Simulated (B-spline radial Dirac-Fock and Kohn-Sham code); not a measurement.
# Cf⁵⁺: non-radiative channels of the 3p1/2 vacancy

System: the Cf⁵⁺ ion, configuration [Rn] 5f7, inside a Watson sphere of charge -5 and radius 2 Å (a model of the Madelung potential; inside it an electron's potential energy is raised by 36.0 eV).

The computed values come from a B-spline atomic structure program: one-electron (LDA, Dirac) transition rates at Dirac-Fock energies. Kinetic energies are configuration averages from the vacuum level; the two-hole energies are estimated from single-hole states.

```csv
transition,kinetic energy (eV),width (meV),share (%)
M2-M3N4,137.9,176,1.1
M2-M4N2,138.9,854,5.5
M2-M5N1,185.2,120,0.8
M2-M3N5,199.6,322,2.1
M2-M5N2,375.1,958,6.2
M2-M4N3,477.5,471,3.0
M2-M3N6,595.0,471,3.0
M2-M3N7,612.6,367,2.4
M2-M4N4,778.7,274,1.8
M2-M4N5,838.0,507,3.3
M2-M4N6,1237.2,2690,17.3
M2-M4N7,1251.5,4260,27.5
M2-M4O1,1375.1,213,1.4
M2-M4O2,1455.6,178,1.1
M2-M5N6,1471.5,160,1.0
M2-M4O3,1542.0,113,0.7
M2-M5O2,1692.2,149,1.0
M2-M4O6,1809.1,131,0.8
M2-M4O7,1811.0,217,1.4
M2-N2N3,3343.1,159,1.0
M2-N2N4,3648.4,164,1.1
M2-N2N5,3702.7,253,1.6
M2-N2N7,4114.9,170,1.1
M2-N6N7,5207.8,178,1.1
```

Coster-Kronig rates are the weakest part of this model and often come out 1.5 to 2.5 times too large. The listed channels hold 87 % of the non-radiative rate. Summed by principal shells, of 15.5 eV in all: MMN 76.6 %, MMO 10.0 %, MNN 9.0 %, MNO 2.7 %, MMP 1.1 %, MNP 0.3 %.
